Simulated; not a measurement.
Basis sets compared for [FeCp(CO)2(N2)]+ (C₇H₅FeN₂O₂⁺). Charge 1, multiplicity 1. Geometry PBE-D4/def2-SVP. The program on 2 threads of AMD EPYC 7R13 on a shared host and a share (18 GiB) of an NVIDIA H100 80GB HBM3; times are rough, and most runs start from earlier orbitals.

```tsv
atom	x (Å)	y (Å)	z (Å)
Fe1	-0.3871	-0.2098	0.3619
C2	1.6836	0.1096	0.0522
C3	1.0028	1.3729	0.0203
C4	0.0264	1.3476	-1.0197
C5	0.1006	0.0515	-1.6542
C6	1.1292	-0.7010	-0.9994
H7	2.4929	-0.1765	0.7359
H8	1.1744	2.2086	0.7129
H9	-0.6504	2.1673	-1.2935
H10	-0.5050	-0.2919	-2.5032
H11	1.4383	-1.7224	-1.2599
C12	-0.3606	-1.9254	0.8837
O13	-0.3260	-3.0329	1.1890
C14	-2.1349	-0.2483	-0.0490
O15	-3.2442	-0.2730	-0.3483
N16	-0.6506	0.4514	2.0712
N17	-0.7894	0.8724	3.1002
```

The 6-31G sets use Cartesian d functions. Single mean-field runs in def2-TZVP are fitted with def2-universal-jkfit.

```
           level  functions  energy (Eh)  HOMO (eV)  LUMO (eV)  wall time
       HF/STO-3G         78   -1768.4267     -11.68       0.31      3.8 s
        HF/6-31G        138   -1788.2732     -14.10      -2.62      5.5 s
 PBE-D4/def2-SVP        210   -1791.9382     -11.00      -7.96      6.5 s
PBE0-D4/def2-SVP        210   -1791.8798     -12.42      -6.37       11 s
```

Estimate the rows for PBE-D4/def2-TZVP (with forces), PBE0-D4/def2-TZVP (with forces).


```tsv
level	functions	energy (Eh)	HOMO (eV)	LUMO (eV)	wall time
PBE-D4/def2-TZVP (with forces)	416	-1792.7037	-11.04	-7.98	2.6 s
PBE0-D4/def2-TZVP (with forces)	416	-1792.6420	-12.40	-6.35	2.8 s
```
